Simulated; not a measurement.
Values are calculated unless marked as measured or tabulated.
The rutherfordium ion Rf2+, 102 electrons, occupied as [Hg] 5f14 6p5 7s2 7p1 (not the ground configuration).

Level of theory: Dirac Kohn-Sham, PBEsol, spin-unpolarised, spherical densities, finite nucleus; open shells fill j = l - 1/2 first; Fermi nuclear charge, rms radius 5.95 fm (estimated from 0.836 A^(1/3) + 0.57 fm) (a radial shooting solver on a logarithmic mesh with Libxc functionals).

Energy parts (eV):
| part | energy |
|---|---|
| total | -1053138.50 |
| kinetic | 1396865.00 |
| electron-nucleus | -2816357.50 |
| Hartree | 382568.35 |
| exchange-correlation | -16214.35 |

Orbitals (lengths in bohr, moments of r in powers of bohr; <r^-3> diverges for s and p1/2; r(90%) holds 90 % of the orbital's charge):
orbital,occ.,eigenvalue (eV),<r^2>,r(90%),<r^-3>,<r^4>,small-component weight
1s1/2,2,-157097.8,0.0001815,0.0212,-,9.903e-08,1.71e-01
2s1/2,2,-30840.69,0.002614,0.0741,-,0.00001251,4.13e-02
2p1/2,2,-29934.18,0.001736,0.0632,-,6.797e-06,4.17e-02
2p3/2,4,-22746.25,0.002888,0.0792,55690,0.00001646,3.32e-02
3s1/2,2,-8095.948,0.01706,0.180,-,0.0004455,1.44e-02
3p1/2,2,-7665.313,0.01507,0.172,-,0.0003666,1.44e-02
3p3/2,4,-5957.205,0.02106,0.202,14600,0.0006950,1.19e-02
3d3/2,4,-5280.575,0.01555,0.179,2631,0.0004256,1.18e-02
3d5/2,6,-4963.152,0.01710,0.187,1864,0.0005052,1.12e-02
4s1/2,2,-2222.800,0.07731,0.375,-,0.008550,5.48e-03
4p1/2,2,-2018.398,0.07574,0.374,-,0.008399,5.40e-03
4p3/2,4,-1546.549,0.1008,0.429,4119,0.01470,4.42e-03
4d3/2,4,-1225.279,0.09715,0.429,715.4,0.01439,4.20e-03
4d5/2,6,-1143.623,0.1046,0.445,490.4,0.01661,3.98e-03
4f5/2,6,-720.2224,0.09260,0.433,129.6,0.01470,3.63e-03
4f7/2,8,-697.0183,0.09596,0.440,119.0,0.01572,3.54e-03
5s1/2,2,-544.7510,0.3096,0.741,-,0.1337,1.97e-03
5p1/2,2,-457.7730,0.3266,0.766,-,0.1512,1.86e-03
5p3/2,4,-331.0828,0.4352,0.884,1097,0.2690,1.48e-03
5d3/2,4,-204.0520,0.5147,0.976,165.9,0.3953,1.24e-03
5d5/2,6,-185.5609,0.5578,1.02,111.1,0.4655,1.16e-03
6s1/2,2,-100.9215,1.441,1.61,-,2.961,4.99e-04
6p1/2,2,-73.4741,1.733,1.78,-,4.400,4.14e-04
6p3/2,3,-52.0089,2.492,2.14,174.0,9.185,2.88e-04
5f5/2,6,-43.1960,1.002,1.43,17.76,1.905,7.00e-04
5f7/2,8,-40.1649,1.064,1.48,15.83,2.172,6.67e-04
7s1/2,2,-22.4908,8.265,3.87,-,97.15,8.87e-05
6d3/2,0,-22.4091,4.811,3.07,14.55,37.45,1.45e-04
6d5/2,0,-20.8371,5.342,3.23,9.321,46.01,1.30e-04
7p1/2,1,-16.4675,11.13,4.51,-,178.5,6.63e-05
7p3/2,0,-13.4401,15.01,5.22,26.49,321.6,5.21e-05

The highest occupied level is 7p1/2 at -16.467 eV. The configuration is held as typed, so some empty levels lie below it. The electron density at the nucleus is 1.716e+07 e/bohr^3.

The calculation behind this took 0.19 s of wall time on one thread (processor not recorded).
